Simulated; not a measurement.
Consider the ligand exchange at a Ga–C bond: `B[CH](Cl)[GaH2]` + `O[SiH](S)Cl` → `S[SiH](Cl)[O][GaH2]` + `BCCl`.

Isolated molecules relaxed with PBE0-D4/def2-TZVP; ΔE leaves out vibrations. CCSD(T)/CBS is the MP2 limit (def2-TZVPP, def2-QZVPP) plus CCSD(T) − MP2 in def2-TZVPP, frozen cores. Functionals use def2-TZVPP. HSE06 is defined as in plane-wave codes. For Ga outer-core shells are correlated without core-valence functions, which leaves a few kJ/mol of doubt a bond. Scalar relativity is left out up to krypton. Each species was taken in one conformer, which may not be the lowest. Close contacts that the SMILES don't draw, and that count in the energies: Ga···Cl 2.52 Å in `B[CH](Cl)[GaH2]`.

`B[CH](Cl)[GaH2]`:

```xyz
9

B    -1.357   -0.313    0.172
C     0.026   -0.821    0.329
Cl    0.970   -1.411   -1.107
Ga    0.979    0.936   -0.194
H    -1.915    0.029    1.176
H    -1.858   -0.154   -0.900
H     0.485   -1.220    1.225
H     2.319    1.105    0.579
H     0.350    1.850   -1.280
```

`O[SiH](S)Cl`:

```xyz
7

O     1.138    1.197    0.336
Si    0.036    0.004    0.434
S     0.274   -1.274   -1.250
Cl   -1.891    0.715    0.444
H     1.174    1.713   -0.472
H     0.267   -0.655    1.729
H    -0.999   -1.700   -1.221
```

`S[SiH](Cl)[O][GaH2]`:

Cartesian coordinates in Å:
```
S 2.209 -0.373 0.707
Si 0.834 0.559 -0.629
Cl 0.681 2.481 0.086
O -0.599 -0.173 -0.655
Ga -1.909 -0.455 0.552
H 2.196 -1.529 0.019
H 1.366 0.621 -2.004
H -1.781 0.299 1.906
H -2.997 -1.429 0.018
```

`BCCl`:

```xyz
7

B    -0.621    0.447   -0.541
C     0.347   -0.368    0.352
Cl    1.847    0.446    0.867
H    -1.628   -0.102   -0.885
H    -0.399    1.567   -0.884
H     0.632   -1.292   -0.165
H    -0.178   -0.699    1.255
```

(1) Is it downhill or uphill in electronic energy at CCSD(T)/CBS, and by how much? (Best estimate.)

(2) What do these levels give: PBE-D4, revPBE-D4, PBE0-D4, r2SCANh-D4, r2SCAN0-D4, PBE-QIDH, r2SCANh, HSE06, LC-ωPBE, CCSD/def2-TZVPP, HF/CBS(def2), CCSD/CBS(def2)? (Estimate.)

Largest T1 diagnostic among the species: 0.013.

## Answers

(1) The calculation gave: Downhill: ΔE = -0.52 eV.

(2) Computed: PBE-D4 -0.36, revPBE-D4 -0.40, PBE0-D4 -0.46, r2SCANh-D4 -0.48, r2SCAN0-D4 -0.52, PBE-QIDH -0.54, r2SCANh -0.48, HSE06 -0.46, LC-ωPBE -0.60, CCSD/def2-TZVPP -0.65, HF/CBS(def2) -1.09, CCSD/CBS(def2) -0.60 eV.

In def2-TZVPP, CCSD(T) changes the Hartree–Fock value by +0.50 eV (the triples alone add +0.09 eV) and MP2 changes it by +0.53 eV. From PBE to PBE0 (25 % exact exchange), in def2-TZVPP and without D4, ΔE moves by −0.10 eV. Leaving LDA and LC-ωPBE aside and taking each functional with its dispersion term where it has one, the values, not all of them listed here, spread over 0.41 eV, from BHLYP-D4 to PBE-D4. LDA lies +0.18 eV from PBE without D4.

Wall-clock times of runs on species here (7 to 9 atoms): revPBE-D4/def2-TZVPP single point (4 runs), 1.4 to 9.6 s each; LC-wPBE/def2-TZVPP single point (4 runs), 1.9 to 7 s each; PBE0-D4/def2-TZVPP single point (4 runs), 1.8 to 13 s each; r2SCAN0-D4/def2-TZVPP single point (4 runs), 3.1 to 12 s each; PBE0-D4/def2-TZVP relaxation (4 runs), 13 s to 3 min each; PBE0-D4/def2-TZVP vibrational analysis (4 runs), 53 s to 4.1 min each. They ran on 2 to 4 threads of Arm Neoverse V1 or Arm Neoverse V2 (where recorded). Some hosts were shared, and the program was a development build.
